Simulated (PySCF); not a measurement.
Order these species by their calculated properties.

Each SMILES stands for a single optimised conformer of the isolated species, non-relativistic unless stated. Electronic properties by PySCF.

Dipoles, sizes and rotational constants follow the conformer. The torsions of the flexible species, by atom-mapped SMILES:
- `[O:1]=[CH:2][C@@:3]1([SiH3:4])[CH2:5][C@H:6]1[C:7]([Cl:8])([Cl:9])[Cl:10]`: O1–C2–C3–Si4 48°, C5–C6–C7–Cl8 33°
- `[H]/[N:7]=[CH:6]\[SiH2:5][O:4][CH:2]([CH3:1])[CH3:3]`: C1–C2–O4–Si5 -175°, C2–O4–Si5–C6 175°, O4–Si5–C6–N7 178°
- `[CH3:1][Si@H:2]([O:3][SiH3:4])[Si@@H:5]([CH3:6])[PH2:7]`: C1–Si2–O3–Si4 -43°, C1–Si2–Si5–C6 157°, H–P7–Si5–Si2 -65°, H–P7–Si5–Si2 -158°
- `[CH3:1][SiH2:2][PH:3][SiH2:4][C:5]#[C:6][CH2:7][SiH3:8]`: C1–Si2–P3–Si4 -166°, Si2–P3–Si4–C5 -70°
- `[CH3:1][SiH2:2][C@H:3]([F:4])[C:5]#[C:6][SiH2:7][S:8][SiH3:9]`: C1–Si2–C3–F4 69°, C6–Si7–S8–Si9 -172°
- `[OH:1][SiH2:2][NH:3][CH:4]1[CH2:5][CH2:6][CH2:7]1`: O1–Si2–N3–C4 -52°, Si2–N3–C4–C5 162°, H–O1–Si2–N3 -51°
- `[CH:1]#[C:2][Si@@H:3]1[C@H:4]([CH:5]=[O:6])[C@@H:7]1[F:8]`: Si3–C4–C5–O6 121°
- `[CH2:1]=[N:2][SiH2:3][C@H:4]([CH3:5])[CH2:6][C:7]([CH3:8])=[S:9]`: C1–N2–Si3–C4 -124°, N2–Si3–C4–C5 -164°, Si3–C4–C6–C7 -60°, C4–C6–C7–C8 -59°

The conformers of `CN(C)[Si@@H]1NC[Si@@H](O)N1` aren't listed.

Question: Rank by HOMO energy, highest first (PBE0/pcSseg-1 at GFN2-xTB geometries).
A. `[H]/N=C\[SiH2]OC(C)C`
B. `C[SiH2]P[SiH2]C#CC[SiH3]`
C. `C[Si@H](O[SiH3])[Si@@H](C)P`
D. `O=C[C@@]1([SiH3])C[C@H]1C(Cl)(Cl)Cl`
E. `C[SiH2][C@H](F)C#C[SiH2]S[SiH3]`
F. `CN(C)[Si@@H]1NC[Si@@H](O)N1`

Answer: F (-6.26 eV), A (-6.90 eV), B (-7.05 eV), C (-7.19 eV), E (-7.37 eV), D (-7.60 eV).

Give the two extremes of that set in hartree.

`O=C[C@@]1([SiH3])C[C@H]1C(Cl)(Cl)Cl`: -0.279 Eh; `CN(C)[Si@@H]1NC[Si@@H](O)N1`: -0.230 Eh.

Question: Rank by smallest rotational constant, highest first (GFN2-xTB).
A. `O[SiH2]NC1CCC1`
B. `[H]/N=C\[SiH2]OC(C)C`
C. `O=C[C@@]1([SiH3])C[C@H]1C(Cl)(Cl)Cl`
D. `C[SiH2]P[SiH2]C#CC[SiH3]`
E. `C#C[Si@@H]1[C@H](C=O)[C@@H]1F`
F. `C[SiH2][C@H](F)C#C[SiH2]S[SiH3]`
G. `N(=C)[SiH2][C@H](C)CC(=S)C`

Answer: E (1.102 GHz), A (1.018 GHz), B (0.871 GHz), G (0.721 GHz), C (0.508 GHz), D (0.367 GHz), F (0.269 GHz).

Give the two extremes of that set in cm⁻¹.

`C[SiH2][C@H](F)C#C[SiH2]S[SiH3]`: 0.0090 cm⁻¹; `C#C[Si@@H]1[C@H](C=O)[C@@H]1F`: 0.0368 cm⁻¹.

Question: Rank by HOMO–LUMO gap, highest first (PBE0/pcSseg-1 at GFN2-xTB geometries).
A. `C1[C@@H](C(Cl)(Cl)Cl)[C@]1(C=O)[SiH3]`
B. `[H]/N=C\[SiH2]OC(C)C`
C. `C[Si@H](O[SiH3])[Si@@H](C)P`
D. `C=N[SiH2][C@H](C)CC(C)=S`

Answer: C (6.87 eV), A (6.45 eV), B (6.26 eV), D (4.24 eV).

Give the two extremes of that set in kcal/mol.

`C=N[SiH2][C@H](C)CC(C)=S`: 98 kcal/mol; `C[Si@H](O[SiH3])[Si@@H](C)P`: 158 kcal/mol.

Timing: 9 timed runs behind this (inputs of 13 to 22 atoms) needed 33 s to 2.2 min of wall time each (median 81 s), on one thread of various Arm Neoverse and Intel Xeon processors. The hosts were shared, so the times are rough.
